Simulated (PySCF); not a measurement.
Molecular orbitals of AtC⁻

r²SCAN0 at R = 2.392 Å; basis At def2-SVPD with ECP60, C def2-SVPD; scalar-relativistic core potentials; PySCF 2.14. State: ³Σ⁻ (triplet), unpaired electrons π ↑↑. Only the outer orbitals are listed, counted within each symmetry, core potentials removing the inner ones.

```json
{"spin": "α", "orbital": "5σ", "occ.": "1", "ε (eV)": "-15.82", "on At (%)": "92", "main shells (%)": "92 At s"}
{"spin": "α", "orbital": "6σ", "occ.": "1", "ε (eV)": "-10.13", "on At (%)": "12", "main shells (%)": "88 C s"}
{"spin": "α", "orbital": "3π", "occ.": "1", "ε (eV)": "-2.65", "on At (%)": "73", "main shells (%)": "73 At p, 26 C p"}
{"spin": "α", "orbital": "3π", "occ.": "1", "ε (eV)": "-2.65", "on At (%)": "73", "main shells (%)": "73 At p, 26 C p"}
{"spin": "α", "orbital": "7σ", "occ.": "1", "ε (eV)": "-2.43", "on At (%)": "63", "main shells (%)": "62 At p, 28 C p, 9 C s"}
{"spin": "α", "orbital": "4π", "occ.": "1", "ε (eV)": "-0.54", "on At (%)": "30", "main shells (%)": "70 C p, 26 At p"}
{"spin": "α", "orbital": "4π", "occ.": "1", "ε (eV)": "-0.54", "on At (%)": "30", "main shells (%)": "70 C p, 26 At p"}
{"spin": "α", "orbital": "8σ", "occ.": "0", "ε (eV)": "3.76", "on At (%)": "77", "main shells (%)": "68 At p, 28 C p"}
{"spin": "α", "orbital": "5π", "occ.": "0", "ε (eV)": "5.10", "on At (%)": "100", "main shells (%)": "99 At p"}
{"spin": "α", "orbital": "5π", "occ.": "0", "ε (eV)": "5.10", "on At (%)": "100", "main shells (%)": "99 At p"}
{"spin": "β", "orbital": "5σ", "occ.": "1", "ε (eV)": "-15.71", "on At (%)": "96", "main shells (%)": "96 At s"}
{"spin": "β", "orbital": "6σ", "occ.": "1", "ε (eV)": "-6.95", "on At (%)": "24", "main shells (%)": "75 C s, 21 At p"}
{"spin": "β", "orbital": "3π", "occ.": "1", "ε (eV)": "-2.17", "on At (%)": "98", "main shells (%)": "98 At p"}
{"spin": "β", "orbital": "3π", "occ.": "1", "ε (eV)": "-2.17", "on At (%)": "98", "main shells (%)": "98 At p"}
{"spin": "β", "orbital": "7σ", "occ.": "1", "ε (eV)": "-1.79", "on At (%)": "56", "main shells (%)": "55 At p, 23 C s, 21 C p"}
{"spin": "β", "orbital": "8σ", "occ.": "0", "ε (eV)": "4.13", "on At (%)": "90", "main shells (%)": "84 At p, 17 C p"}
{"spin": "β", "orbital": "4π", "occ.": "0", "ε (eV)": "5.00", "on At (%)": "60", "main shells (%)": "48 At p, 39 C p, 12 At d"}
{"spin": "β", "orbital": "4π", "occ.": "0", "ε (eV)": "5.00", "on At (%)": "60", "main shells (%)": "48 At p, 39 C p, 12 At d"}
```

Question: Which are the highest filled and the lowest empty level, where do they sit, and how wide is the gap?

Answer: Highest filled α 4π at -0.54 eV (in %: 70 C p, 26 At p); lowest empty α 8σ at 3.76 eV (in %: 68 At p, 28 C p); the gap at r²SCAN0 is 4.30 eV. An empty level above zero is unbound, and its energy depends on the basis.

| Item | Value |
| --- | --- |
| bond order (Mayer) | 0.93 |
| ⟨S²⟩ | 2.017 |
| charge on At (Mulliken, basis-dependent) | -0.46 |
| charge on At (Löwdin, basis-dependent) | -0.30 |
| dipole moment (positive dipole points towards C; it is taken about the centre of mass and depends on that origin) | -4.56 D |

Spin–orbit coupling is left out, which matters for elements this heavy, above all for dissociation energies. The state was picked by a PBE0 search and need not be the measured ground state.
